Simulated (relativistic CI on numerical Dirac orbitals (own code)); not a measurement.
# Level scheme of Ds LXX

These numbers are calculated, not measured: Dirac-Coulomb-Breit CI, orbitals from a KLI potential per configuration, model QED (radiative potential, 1s self-energy scaled to tabulated hydrogen-like ionisation energies), unscaled Slater integrals (own radial code, finite nucleus).

CI space (outside the closed core [Ar] 3d10): 4s2.4p6.4d5, 4s2.4p6.4d4.4f, 4s2.4p5.4d6, 4s.4p6.4d5.4f, 4p6.4d7, 4p5.4d8, 4s2.4p6.4d3.5s2, 4s2.4p6.4d2.4f.5s2, 4s.4p6.4d3.4f.5s2. Double excitations out of closed p, d and f shells are left out; levels of such configurations are missing from the list, as are those of other unlisted configurations, and high levels can miss mixing partners.

The lowest level is 4s2.4p6.4d5 2D_5/2, with 29 % of that term; Hund's rules for 4s2.4p6.4d5 give 6S with J = 5/2, of which the calculation keeps J, while another term leads.

| No. | Configuration | Term | J | E (eV) | % | Lifetime (s) | jj configuration (%) |
| --- | --- | --- | --- | --- | --- | --- | --- |
| 1 | 4s2.4p6.4d5 | 2D | 5/2 | 0.000 | 29 |  | 4d5/2 (100) |
| 2 | 4s2.4p6.4d5 | 6S | 5/2 | 133.106 | 28 | 2.90e-08 | 4d3/2^3 4d5/2^2 (99) |
| 3 | 4s2.4p6.4d5 | 4G | 7/2 | 141.097 | 28 | 6.78e-08 | 4d3/2^3 4d5/2^2 (100) |
| 4 | 4s2.4p6.4d5 | 2H | 11/2 | 142.373 | 48 |  | 4d3/2^3 4d5/2^2 (100) |
| 5 | 4s2.4p6.4d5 | 4D | 3/2 | 142.587 | 36 | 3.37e-08 | 4d3/2^3 4d5/2^2 (100) |
| 6 | 4s2.4p6.4d5 | 2G | 9/2 | 146.485 | 39 | 2.88e-05 | 4d3/2^3 4d5/2^2 (100) |
| 7 | 4s2.4p6.4d5 | 2D | 5/2 | 149.592 | 43 | 2.64e-06 | 4d3/2^3 4d5/2^2 (99) |
| 8 | 4s2.4p6.4d5 | 2F | 7/2 | 152.295 | 40 | 1.67e-06 | 4d3/2^3 4d5/2^2 (100) |
| 9 | 4s2.4p6.4d5 | 2S | 1/2 | 153.541 | 38 | 8.73e-06 | 4d3/2^3 4d5/2^2 (99) |
| 10 | 4s2.4p6.4d5 | 2D | 3/2 | 166.450 | 68 | 6.72e-07 | 4d3/2^3 4d5/2^2 (99) |
| 11 | 4s2.4p6.4d5 | 6S | 5/2 | 273.134 | 41 | 1.63e-08 | 4d3/2^2 4d5/2^3 (99) |
| 12 | 4s2.4p6.4d5 | 4D | 7/2 | 279.998 | 52 | 2.74e-08 | 4d3/2^2 4d5/2^3 (100) |
| 13 | 4s2.4p6.4d5 | 4G | 11/2 | 280.499 | 52 | 4.11e-08 | 4d3/2^2 4d5/2^3 (100) |
| 14 | 4s2.4p6.4d5 | 4G | 9/2 | 281.831 | 66 | 4.09e-08 | 4d3/2^2 4d5/2^3 (100) |
| 15 | 4s2.4p6.4d5 | 2I | 13/2 | 284.524 | 100 | 2.13e-07 | 4d3/2^2 4d5/2^3 (100) |
| 16 | 4s2.4p6.4d5 | 4D | 1/2 | 285.342 | 80 | 2.18e-08 | 4d3/2^2 4d5/2^3 (100) |
| 17 | 4s2.4p6.4d5 | 4P | 3/2 | 286.502 | 54 | 1.81e-08 | 4d3/2^2 4d5/2^3 (100) |
| 18 | 4s2.4p6.4d5 | 2F | 5/2 | 287.092 | 42 | 3.06e-08 | 4d3/2^2 4d5/2^3 (100) |
| 19 | 4s2.4p6.4d5 | 2H | 9/2 | 291.126 | 53 | 2.95e-08 | 4d3/2^2 4d5/2^3 (100) |
| 20 | 4s2.4p6.4d5 | 2G | 7/2 | 292.919 | 61 | 8.77e-08 | 4d3/2^2 4d5/2^3 (100) |
| 21 | 4s2.4p6.4d5 | 4F | 5/2 | 294.043 | 66 | 2.58e-08 | 4d3/2^2 4d5/2^3 (100) |
| 22 | 4s2.4p6.4d5 | 2D | 3/2 | 294.160 | 81 | 6.77e-08 | 4d3/2^2 4d5/2^3 (99) |
| 23 | 4s2.4p6.4d5 | 4P | 1/2 | 298.889 | 52 | 3.88e-08 | 4d3/2^2 4d5/2^3 (98) |
| 24 | 4s2.4p6.4d5 | 2G | 7/2 | 299.206 | 50 | 5.65e-08 | 4d3/2^2 4d5/2^3 (100) |
| 25 | 4s2.4p6.4d5 | 2G | 9/2 | 305.457 | 82 | 1.05e-07 | 4d3/2^2 4d5/2^3 (100) |
| 26 | 4s2.4p6.4d5 | 2P | 3/2 | 315.848 | 74 | 1.01e-07 | 4d3/2^2 4d5/2^3 (100) |
| 27 | 4s2.4p6.4d5 | 2D | 5/2 | 319.479 | 83 | 7.07e-08 | 4d3/2^2 4d5/2^3 (99) |
| 28 | 4s2.4p6.4d4.4f | 4G° | 5/2 | 353.295 | 29 | 6.28e-11 | 4d3/2^4 4f5/2 (99) |
| 29 | 4s2.4p6.4d4.4f | 2F° | 7/2 | 408.175 | 18 | 3.10e-12 | 4d3/2^4 4f7/2 (91) |
| 30 | 4s2.4p6.4d5 | 4P | 5/2 | 421.776 | 32 | 1.20e-08 | 4d3/2 4d5/2^4 (99) |

Energies count from the lowest computed level; ° marks odd parity; lifetimes are radiative, by E1, M1, E2, M2, E3 decay to levels of this space only; some are left blank where a channel outside the calculation adds to the decay or the decay crosses a small, uncertain gap. Filled j subshells are mostly left out of the jj labels.

The mean weight of the leading LS term, summed over parents, in these 30 levels is 52 %, and that of the leading jj configuration (from the same eigenvectors) 99 %, so jj coupling describes them better and the LS labels are nominal.

At this charge energies of transitions that change n are usually good to better than 1 %, and those within a shell (Δn = 0) to a few per cent.

LS names give the leading component of a level, which can be under half, so a name can repeat, a term be missing and a line seem to break the LS rules.

The calculation behind this needed 1.9 s (wall time) on one thread of Arm Neoverse N1. The host was shared, so the time is rough.
